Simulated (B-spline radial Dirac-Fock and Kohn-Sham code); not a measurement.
Cm⁹⁵⁺: scattering cross sections and density moments

System: Cm⁹⁵⁺, 1s1.

The computed values come from a radial B-spline solver: configuration-average Dirac-Fock orbitals.

| Property | Result |
| --- | --- |
| Sum of ⟨r⟩ | 0.01267 bohr |
| Sum of ⟨r²⟩ | 0.0002266 bohr² |
| Sum of ⟨1/r⟩ | 133.51 per bohr |
| Langevin diamagnetic susceptibility | -0.000180 × 10⁻⁶ cm³/mol |
| Lamb shielding (α²/3)Σ⟨1/r⟩ | 2370 ppm |

Coherent scattering is the Thomson cross section weighted by f₀², without anomalous dispersion; incoherent scattering is Klein-Nishina weighted by S. The Lamb formula is the non-relativistic shielding expression. Electron correlation is left out. A dash stands where the photon energy is too low for the impulse approximation behind that column.

| hν (keV) | coherent (b) | incoherent (b) | incoherent per electron (b) |
| --- | --- | --- | --- |
| 2 | 0.6652 | – | – |
| 8.0478 | 0.6648 | – | – |
| 10 | 0.6645 | – | – |
| 17.4793 | 0.6630 | – | – |
| 20 | 0.6624 | – | – |
| 50 | 0.6476 | – | – |
| 200 | 0.4620 | – | – |
| 1000 | 0.05973 | – | – |
